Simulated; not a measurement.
The numbers below are computed, except where a source is named.
Species: Cn I. Configuration: [Rn] 5f14 6d10 7s1 7p1 (a chosen configuration; the ground configuration is not known).

Level of theory: Dirac Kohn-Sham, PBEsol, spin-unpolarised, spherical densities, finite nucleus; open shells fill j = l - 1/2 first; Fermi nuclear charge, rms radius 6.07 fm (estimated from 0.836 A^(1/3) + 0.57 fm) (a radial shooting solver on a logarithmic mesh with Libxc functionals).

Energy parts (eV):
| part | energy |
|---|---|
| total | -1288324.58 |
| kinetic | 1838058.40 |
| electron-nucleus | -3567414.56 |
| Hartree | 459872.85 |
| exchange-correlation | -18841.27 |

Orbitals (lengths in bohr, moments of r in powers of bohr):
[
 {"orbital": "1s1/2", "occ.": "2", "eigenvalue (eV)": "-191277.9", "<r^4>": "6.260e-08"},
 {"orbital": "2s1/2", "occ.": "2", "eigenvalue (eV)": "-38852.53", "<r^4>": "7.498e-06"},
 {"orbital": "2p1/2", "occ.": "2", "eigenvalue (eV)": "-37895.36", "<r^4>": "3.888e-06"},
 {"orbital": "2p3/2", "occ.": "4", "eigenvalue (eV)": "-27060.53", "<r^4>": "0.00001173"},
 {"orbital": "3s1/2", "occ.": "2", "eigenvalue (eV)": "-10399.80", "<r^4>": "0.0002706"},
 {"orbital": "3p1/2", "occ.": "2", "eigenvalue (eV)": "-9920.434", "<r^4>": "0.0002173"},
 {"orbital": "3p3/2", "occ.": "4", "eigenvalue (eV)": "-7302.653", "<r^4>": "0.0004810"},
 {"orbital": "3d3/2", "occ.": "4", "eigenvalue (eV)": "-6538.990", "<r^4>": "0.0002892"},
 {"orbital": "3d5/2", "occ.": "6", "eigenvalue (eV)": "-6091.404", "<r^4>": "0.0003534"},
 {"orbital": "4s1/2", "occ.": "2", "eigenvalue (eV)": "-2962.797", "<r^4>": "0.005088"},
 {"orbital": "4p1/2", "occ.": "2", "eigenvalue (eV)": "-2726.245", "<r^4>": "0.004883"},
 {"orbital": "4p3/2", "occ.": "4", "eigenvalue (eV)": "-1981.046", "<r^4>": "0.009664"},
 {"orbital": "4d3/2", "occ.": "4", "eigenvalue (eV)": "-1610.082", "<r^4>": "0.009150"},
 {"orbital": "4d5/2", "occ.": "6", "eigenvalue (eV)": "-1489.674", "<r^4>": "0.01078"},
 {"orbital": "4f5/2", "occ.": "6", "eigenvalue (eV)": "-1002.686", "<r^4>": "0.008823"},
 {"orbital": "4f7/2", "occ.": "8", "eigenvalue (eV)": "-967.2834", "<r^4>": "0.009519"},
 {"orbital": "5s1/2", "occ.": "2", "eigenvalue (eV)": "-763.8148", "<r^4>": "0.07386"},
 {"orbital": "5p1/2", "occ.": "2", "eigenvalue (eV)": "-657.7369", "<r^4>": "0.08043"},
 {"orbital": "5p3/2", "occ.": "4", "eigenvalue (eV)": "-444.4113", "<r^4>": "0.1584"},
 {"orbital": "5d3/2", "occ.": "4", "eigenvalue (eV)": "-289.2113", "<r^4>": "0.2103"},
 {"orbital": "5d5/2", "occ.": "6", "eigenvalue (eV)": "-259.0188", "<r^4>": "0.2503"},
 {"orbital": "6s1/2", "occ.": "2", "eigenvalue (eV)": "-135.8468", "<r^4>": "1.307"},
 {"orbital": "6p1/2", "occ.": "2", "eigenvalue (eV)": "-97.7366", "<r^4>": "1.754"},
 {"orbital": "5f5/2", "occ.": "6", "eigenvalue (eV)": "-76.3964", "<r^4>": "0.5546"},
 {"orbital": "5f7/2", "occ.": "8", "eigenvalue (eV)": "-70.0770", "<r^4>": "0.6143"},
 {"orbital": "6p3/2", "occ.": "4", "eigenvalue (eV)": "-53.8264", "<r^4>": "4.245"},
 {"orbital": "6d3/2", "occ.": "4", "eigenvalue (eV)": "-11.3934", "<r^4>": "17.89"},
 {"orbital": "7s1/2", "occ.": "1", "eigenvalue (eV)": "-10.2882", "<r^4>": "70.64"},
 {"orbital": "6d5/2", "occ.": "6", "eigenvalue (eV)": "-8.1593", "<r^4>": "27.08"},
 {"orbital": "7p1/2", "occ.": "1", "eigenvalue (eV)": "-3.4234", "<r^4>": "263.9"},
 {"orbital": "7p3/2", "occ.": "0", "eigenvalue (eV)": "-0.9865", "<r^4>": "1825"}
]

The highest occupied level is 7p1/2 at -3.423 eV. The density falls to 0.001 e/bohr^3 at r = 4.47 bohr. Summed over all electrons, <r^2> = 82.54 bohr^2, which gives a Langevin (diamagnetic) susceptibility term of -65.4 x 10^-6 cm^3/mol. The electron density at the nucleus is 3.493e+07 e/bohr^3.

Run time: the run behind this needed 0.28 s of wall time on one thread (processor not recorded).
